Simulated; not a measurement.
Reactions of AlH7OSi2, SMILES `[AlH2][SiH2]O[SiH3]`.

Computed with an electronic-structure code on PBE0-D4/def2-TZVP structures; ΔE is electronic, products minus reactants. CBS: MP2 limit from def2 TZ/QZ plus the TZ coupled-cluster correction, frozen cores. This one scheme is used for every species. DFT in def2-TZVPP. B3LYP here is the variant with VWN-RPA as its local correlation; programs differ in this. def2 core potentials past Kr. For Ge, Sn, Te outer-core shells are correlated without core-valence functions, which leaves a few kJ/mol of doubt a bond. Scalar relativity is left out up to krypton. Each species was taken in one conformer, which may not be the lowest. Close contacts that the SMILES don't draw, and that count in the energies: Al···F 2.08 Å in `C=C(F)[SiH2][O][AlH2]`.

| reaction | PBE0-D4 (kcal/mol) | B3LYP-D4 (kcal/mol) | CCSD(T)/CBS(def2) (kcal/mol) |
| --- | --- | --- | --- |
| `[AlH2][SiH2]O[SiH3]` + `[OH][SnH3]` → `[OH][SnH2][AlH2]` + `[SiH3]O[SiH3]` | -10.8 | -11.8 | -12.7 |
| `[AlH2][SiH2]O[SiH3]` + CH₃NH₂ → `CN[SiH2][AlH2]` + `O[SiH3]` | 13.4 | 15.0 | 14.7 |
| `[AlH2][SiH2]O[SiH3]` + `BC[SiH3]` → `[AlH2][SiH2]BC[SiH3]` + `O[SiH3]` | 18.1 | 22.6 | 22.0 |
| `[AlH2][SiH2]O[SiH3]` + `OC[TeH]` → `[SiH3]OC[TeH]` + `O[SiH2][AlH2]` | 4.4 | 4.5 | 4.3 |
| `[AlH2][SiH2]O[SiH3]` + `C=C(F)[SiH2]O` → `C=C(F)[SiH2][O][AlH2]` + `[SiH3]O[SiH3]` | -41.4 | -45.9 | -47.2 |
| `[AlH2][SiH2]O[SiH3]` + `CC1=CC1` → `CC1=[C]([AlH2])C1` + `[SiH3]O[SiH3]` | -10.8 | -13.5 | -13.5 |
| `[AlH2][SiH2]O[SiH3]` + `O[SiH3]` → `[AlH2][O][SiH3]` + `[SiH3]O[SiH3]` | -37.4 | -42.2 | -41.9 |
| `[AlH2][SiH2]O[SiH3]` + `C[O][GeH]([OH])[Cl]` → `C[O][GeH]([Cl])[O][SiH3]` + `O[SiH2][AlH2]` | 0.5 | 0.5 | 0.2 |
| `[AlH2][SiH2]O[SiH3]` + `O[Si](O)(F)Cl` → `O[Si](F)(Cl)O[SiH3]` + `O[SiH2][AlH2]` | 0.1 | -0.1 | -0.1 |
| `[AlH2][SiH2]O[SiH3]` + `NBF` → `FBN[SiH3]` + `O[SiH2][AlH2]` | 14.2 | 15.6 | 14.5 |

Largest T1 diagnostic: 0.014, for `[AlH2][SiH2]BC[SiH3]`.

Wall-clock times of runs on species here (6 to 15 atoms): PBE0-D4/def2-TZVPP single point (23 runs), 0.45 to 6 s each on 2 to 4 threads, plus one NVIDIA H100 GPU for 2 of the runs; PBE0-D4/def2-TZVP vibrational analysis (13 runs), 11 s to 3.1 min each on 2 to 4 threads. They ran on various AMD EPYC, Arm Neoverse and Intel Xeon processors (where recorded). Some hosts and some GPUs were shared with other jobs. The program was a development build.
